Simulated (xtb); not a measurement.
ethylene glycol (C2H6O2), SMILES OCCO. All values are semi-empirical tight-binding results from xtb (GFN2-xTB unless named), good for trends rather than for accurate numbers. Coordinates come from a GFN2-xTB optimisation. The values are those of a single conformer.

Optimised geometry:

```xyz
10

O      1.3823    -0.5208     0.0088
C      0.6360     0.6616    -0.2095
C     -0.8131     0.2435    -0.4622
O     -1.3712    -0.3885     0.6580
H      2.2996    -0.2904     0.1832
H      0.6800     1.3115     0.6744
H      1.0174     1.2120    -1.0795
H     -1.4256     1.1240    -0.6654
H     -0.8385    -0.4240    -1.3351
H     -0.7598    -1.0891     0.9179
```
Charge 0, spin multiplicity 1.

```yaml
orbital_gap: 11.90 eV
dipole_moment: 2.84 D
zero_point_energy: 51.5 kcal/mol
G − E(el) at 298.15 K (modified RRHO): 34.3 kcal/mol
static polarisability (D4 model): 37.9 bohr³
solvation energy, GFN2-xTB/ALPB(water): -8.0 kcal/mol
solvation energy, GFN2-xTB/ALPB(ch2cl2): -4.8 kcal/mol
```

Task: Give the IR lines (harmonic; lines under 4 % of the strongest left out, lines within 3 cm⁻¹ merged). (Estimate from the structure and the level; the computed values follow.)

Result: ν (cm⁻¹): 119 (w), 284 (s), 309 (m), 446 (vs), 492 (w), 878 (w), 909 (w), 1052 (m), 1074 (m), 1125 (m), 1145 (w), 1217 (w), 1240 (m), 1314 (w), 1339 (m), 1366 (w), 2896 (s), 2914 (m), 2990 (m), 3524 (w), 3577 (w) (against the strongest line: vs over 80 %, s over 45 %, m over 15 %, w over 4 %, vw less)

Task: Give the atomic charges and the Wiberg bond orders between heavy atoms. (The exact figures need the calculation; the answer reports its results.)

Result: charges (e) O1 -0.44, C2 0.07, C3 0.08, O4 -0.44, H5 0.29, H6 0.03, H7 0.02, H8 0.05, H9 0.04, H10 0.31. Bond orders O1–C2 0.99, C2–C3 0.99, C3–O4 1.01.
